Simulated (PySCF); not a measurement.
def2 core potentials replace the inner electrons of Sn. The geometry has C3v symmetry (within 0.05 Å) and had no frequency check at the DFT level, so a distortion to lower symmetry isn't ruled out.

Delta-SCF ions had no search for a lower state. Excitations are Tamm–Dancoff values on a coarser integration grid. The basis has no diffuse functions, so Rydberg states are missing or too high.

# [(CF3Sn)3O(OH)3(HCO2)3]+ (charge 1, multiplicity 1)

Computed with ωB97X-D3(BJ)/def2-SVP // PBE0-D3(BJ)/def2-SVP run with PySCF.

```yaml
HOMO: -14.59 eV
LUMO: -3.14 eV
HOMO–LUMO gap: 11.45 eV
S1 excitation (TDA): 6.87 eV
S1 oscillator strength: 0.003
T1 excitation (TDA): 5.85 eV
S1–T1 gap (TDA): 1.02 eV
vertical electron affinity (Delta-SCF): 3.38 eV
total_energy: -2525.1188 Ha
cost: roughly 4 core-hours
```

```xyz
34

Sn     1.8932     0.0315     0.0363
Sn    -0.9731     1.6228     0.0313
Sn    -0.9183    -1.6549     0.0292
O      0.0022     0.0003    -0.7466
O      0.8367     1.5094     1.1666
H      1.2064     2.1770     1.7590
O      2.1906     1.6073    -1.3965
O      0.2103     2.7061    -1.4004
C      1.3891     2.4952    -1.7856
H      1.7741     3.1864    -2.5600
O     -1.7288    -0.0297     1.1610
H     -2.4976    -0.0423     1.7458
O     -2.4816     1.0916    -1.4064
O     -2.4432    -1.1728    -1.4084
C     -2.8482    -0.0468    -1.7963
H     -3.6372    -0.0595    -2.5729
O      0.8865    -1.4821     1.1640
H      1.2736    -2.1311     1.7656
O      0.3015    -2.6969    -1.4027
O      2.2435    -1.5315    -1.3981
C      1.4727    -2.4464    -1.7871
H      1.8815    -3.1245    -2.5609
C      3.8793     0.0633     0.9645
F      4.8417     0.0907     0.0667
F      4.0156    -1.0210     1.7214
F      3.9719     1.1387     1.7404
C     -1.9980     3.3275     0.9534
F     -1.1296     3.9917     1.7095
F     -2.9759     2.8702     1.7293
F     -2.5036     4.1437     0.0526
C     -1.8880    -3.3930     0.9488
F     -1.0133    -3.9993     1.7458
F     -2.3209    -4.2493     0.0472
F     -2.9133    -2.9727     1.6833
```
Charge +1, spin multiplicity 1.
